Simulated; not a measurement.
Two members of one family (Same ligands, another metal), computed with an electronic-structure code in the gas phase; def2 core potentials for Zr, no spin–orbit coupling. Binding counts from free atoms in the multiplicity of their measured ground term, without zero-point energy. Names give formal oxidation states. A dash marks a value that wasn't run or was left out as unsound. The structures are stationary points that may keep the symmetry of their start.

First: Ti(C5H4Me)H3 (singlet, charge 0, PBE-D4/def2-SVP geometry).

Cartesian coordinates in Å:
```
Ti 1.463 -0.458 -0.113
C -0.633 0.497 0.310
C -0.740 1.636 1.276
C -0.377 0.603 -1.095
C -0.289 -0.716 -1.631
C -0.495 -1.640 -0.566
C -0.711 -0.895 0.629
H -0.438 1.328 2.296
H -1.787 2.003 1.334
H -0.107 2.489 0.965
H -0.256 1.539 -1.651
H -0.051 -0.980 -2.669
H -0.445 -2.733 -0.650
H -0.892 -1.307 1.628
H 1.598 -0.742 1.580
H 2.015 1.103 -0.585
H 2.146 -1.727 -1.059
```

```
              level  HOMO (eV)  LUMO (eV)  gap (eV)  binding per atom (eV)
   PBE-D4/def2-TZVP      -6.31      -3.01      3.30                      –
r2SCAN-D4/def2-TZVP      -6.54      -2.84      3.70                      –
   PBE0-D4/def2-SVP      -7.49      -1.78      5.71                   4.35
 PBE0-D4/def2-TZVPD      -7.43      -1.88      5.55                   4.30
 LC-ωPBE/def2-TZVPD      -9.97       0.35     10.32                   4.25
```

Metal–donor distances: 5 × C 2.33 to 2.34 Å, 3 × H 1.72 Å.

Second: Zr(C5H4Me)H3 (singlet, charge 0, PBE-D4/def2-SVP geometry).

```xyz
17

Zr   -0.886   -1.304   -0.563
C     0.739    0.471    0.081
C     2.160    0.378   -0.389
C    -0.339    1.119   -0.603
C    -1.522    0.965    0.182
C    -1.183    0.232    1.354
C     0.210   -0.076    1.292
H     2.653   -0.537   -0.008
H     2.744    1.250   -0.024
H     2.224    0.377   -1.495
H    -0.262    1.643   -1.563
H    -2.525    1.319   -0.085
H    -1.879   -0.067    2.148
H     0.784   -0.637    2.039
H     0.384   -2.515    0.095
H    -0.655   -0.882   -2.375
H    -2.648   -1.735   -0.088
```

What does the change do? Estimate second minus first.


```
              level  Δ HOMO (eV)  Δ LUMO (eV)  Δ gap (eV)  Δ binding per atom (eV)
   PBE-D4/def2-TZVP         0.04         0.57        0.53                        –
r2SCAN-D4/def2-TZVP        -0.02         0.59        0.60                        –
   PBE0-D4/def2-SVP         0.01         0.22        0.22                     0.11
 PBE0-D4/def2-TZVPD        -0.02         0.31        0.33                     0.11
 LC-ωPBE/def2-TZVPD         0.00         0.17        0.17                     0.12
```

Metal–donor distances: 5 × C 2.47 to 2.49 Å, 3 × H 1.87 to 1.88 Å.

Timing: 21 timed runs behind this (inputs of 17 atoms) took 2.2 s to 1.8 min of wall time each (median 9 s), on 2 to 4 threads of AMD EPYC 7R13 or Arm Neoverse N1, plus one NVIDIA H100 GPU for 8 of the runs. Of these: PBE0-D4/def2-SVP single point (2 runs), 4.2 to 6 s each on 2 to 4 threads; PBE0-D4/def2-TZVP single point (2 runs), 2.4 to 13 s each on 2 to 4 threads, plus one NVIDIA H100 GPU for one of the runs; LC-wPBE/def2-TZVPD single point (4 runs), 2.7 s to 1.8 min each on 2 to 4 threads, plus one NVIDIA H100 GPU for 2 of the runs; PBE-D4/def2-SVP relaxation (2 runs), 13 to 38 s each on 2 to 4 threads. The times give a sense of scale, and aren't a controlled comparison. The hosts and some GPUs were shared, so the times are rough. The program was a development build.
